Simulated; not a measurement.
The numbers below are computed, except where a source is named.
Isoelectronic series with 28 electrons, all held in the configuration [Ar] 3d8 4s2, which need not be the ground one along the series. Level of theory: scalar-relativistic Kohn-Sham, LDA (Slater exchange, Perdew-Wang correlation), spin-polarised, spherical densities, finite nucleus; open shells are filled with parallel spins first (spin-orbit coupling, left out, can overturn this in heavy ions); Fermi nuclear charge, rms radius of each element as measured or else 0.836 A^(1/3) + 0.57 fm (a radial shooting solver on a logarithmic mesh with Libxc functionals). Total energies (hartree) and orbital eigenvalues (hartree):

Ni: E (hartree) -1518.08882; 4s down -0.20883; 4s up -0.22135; 3d down -0.29788; 3d up -0.36715
Kr8+: E (hartree) -2761.65122; 4s down -5.32490; 4s up -5.35272; 3d down -8.96231; 3d up -9.09839
Ru16+: E (hartree) -4411.36205; 4s down -14.92775; 4s up -14.96911; 3d down -25.31757; 3d up -25.51462
Te24+: E (hartree) -6481.25059; 4s down -28.90942; 4s up -28.96449; 3d down -48.94936; 3d up -49.20601
Nd32+: E (hartree) -8991.3485; 4s down -47.41061; 4s up -47.48002; 3d down -79.81498; 3d up -80.13087
Er40+: E (hartree) -11967.9828; 4s down -70.66847; 4s up -70.75317; 3d down -117.9374; 3d up -118.3126
Os48+: E (hartree) -15445.7105; 4s down -99.01674; 4s up -99.11806; 3d down -163.3686; 3d up -163.8032
Po56+: E (hartree) -19469.8429; 4s down -132.9099; 4s up -133.0296; 3d down -216.1795; 3d up -216.6739
U64+: E (hartree) -24100.3471; 4s down -172.9659; 4s up -173.1063; 3d down -276.4557; 3d up -277.0104
Fm72+: E (hartree) -29421.8627; 4s down -220.0590; 4s up -220.2234; 3d down -344.2933; 3d up -344.9088
Hs80+: E (hartree) -35550.9489; 4s down -275.4178; 4s up -275.6105; 3d down -419.7988; 3d up -420.4756
Lv88+: E (hartree) -42656.6605; 4s down -340.8225; 4s up -341.0496; 3d down -503.0853; 3d up -503.8242

Cost: 12 timed runs behind this needed 0.15 to 0.18 s of wall time each (median 0.16 s), on one thread (processor not recorded).
